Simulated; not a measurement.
Results of a calculation; reference values are marked as such.
Cm2+, 94 electrons, occupied as [Rn] 5f7 7s1 (not the ground configuration).

Level of theory: Dirac Kohn-Sham, PBE, spin-unpolarised, spherical densities, point nucleus; open shells are shared between the two j in proportion to 2j + 1 (a radial shooting solver on a logarithmic mesh with Libxc functionals).

Energy parts (eV):
| part | energy |
|---|---|
| total | -853503.89 |
| kinetic | 1074950.94 |
| electron-nucleus | -2228801.13 |
| Hartree | 314445.14 |
| exchange-correlation | -14098.85 |

Orbitals (lengths in bohr, moments of r in powers of bohr; <r^-3> diverges for s and p1/2):
orbital,occ.,eigenvalue (eV),<r^-3>,<r^4>,small-component weight
1s1/2,2,-128658.3,-,1.549e-07,1.41e-01
2s1/2,2,-24437.62,-,0.00002057,3.36e-02
2p1/2,2,-23586.30,-,0.00001163,3.37e-02
2p3/2,4,-18841.68,41290,0.00002369,2.79e-02
3s1/2,2,-6266.397,-,0.0007309,1.16e-02
3p1/2,2,-5881.400,-,0.0006159,1.15e-02
3p3/2,4,-4775.762,10440,0.001033,9.84e-03
3d3/2,4,-4180.597,1865,0.0006462,9.74e-03
3d5/2,6,-3962.150,1399,0.0007470,9.33e-03
4s1/2,2,-1650.207,-,0.01452,4.28e-03
4p1/2,2,-1474.946,-,0.01464,4.17e-03
4p3/2,4,-1180.502,2820,0.02327,3.52e-03
4d3/2,4,-905.9994,477.4,0.02379,3.30e-03
4d5/2,6,-852.7248,347.8,0.02696,3.15e-03
4f5/2,6,-491.3152,88.18,0.02668,2.81e-03
4f7/2,8,-476.9314,82.05,0.02832,2.75e-03
5s1/2,2,-387.7955,-,0.2479,1.43e-03
5p1/2,2,-317.6818,-,0.2922,1.33e-03
5p3/2,4,-244.3878,698.7,0.4689,1.10e-03
5d3/2,4,-142.4055,99.90,0.7538,8.93e-04
5d5/2,6,-131.4719,71.58,0.8670,8.41e-04
5f5/2,3,-22.8374,9.139,6.286,4.25e-04
5f7/2,4,-21.4247,8.254,7.203,4.05e-04
6s1/2,2,-71.2435,-,5.831,3.53e-04
6p1/2,2,-50.4640,-,9.260,2.84e-04
6p3/2,4,-38.3935,109.1,16.91,2.11e-04
7s1/2,1,-16.6628,-,204.4,6.09e-05

The highest occupied level is 7s1/2 at -16.663 eV. Summed over all electrons, <r^2> = 62.89 bohr^2, which gives a Langevin (diamagnetic) susceptibility term of -49.8 x 10^-6 cm^3/mol. The density falls to 0.001 e/bohr^3 at r = 4.25 bohr.

Cost: the calculation behind this took 0.31 s on one thread (processor not recorded).
